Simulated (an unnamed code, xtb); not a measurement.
One start, two levels: Ge(OH)4 (intended: SMILES [OH][Ge]([OH])([OH])[OH]), torsions set: O1-Ge2-O3-H7 = 180 deg, O1-Ge2-O4-H8 = 90 deg.

```xyz
9

O     -1.6995     0.0014    -0.4167
Ge    -0.0745     0.0547     0.1539
O      0.0620     0.0460     1.8712
O      0.7377    -1.3506    -0.4272
O      0.5962     1.5289    -0.4197
H     -2.1383    -0.8455    -0.3695
H      0.9543     0.0751     2.2127
H      1.1665    -1.2551    -1.2763
H      0.3958     1.7450    -1.3285
```
Charge 0, spin multiplicity 1.

With GFN2-xTB (xtb) the first stationary point (minimum) lies 3.03 kcal/mol below the start; the intended bonds are there; point group S4.

Problem. What does B3LYP (VWN5)/def2-TZVP, restricted in the unnamed code give from the same start?

Solution. The same connectivity: the first stationary point (minimum) lies 5.88 kcal/mol below the start; the intended bonds are there; point group S4.
Bonds (Å): O1–Ge2 1.767, O1–H6 0.964, Ge2–O3 1.767, Ge2–O4 1.767, Ge2–O5 1.767, O3–H7 0.964, O4–H8 0.964, O5–H9 0.964; angles (°): Ge2–O1–H6 112.3, O1–Ge2–O3 106.1, O1–Ge2–O4 116.4, O1–Ge2–O5 106.1, O3–Ge2–O4 106.1, O3–Ge2–O5 116.4, O4–Ge2–O5 106.1, Ge2–O3–H7 112.3, Ge2–O4–H8 112.3, Ge2–O5–H9 112.3.  Bonds are judged by distance (1.2 times the sum of covalent radii, 1.32 for bridging hydrogen, 1.5 where pieces are held stiffly; atoms across a flat four-ring of two O, N, S or halogen bridges, and doubly bridged s-block atoms, are not joined).
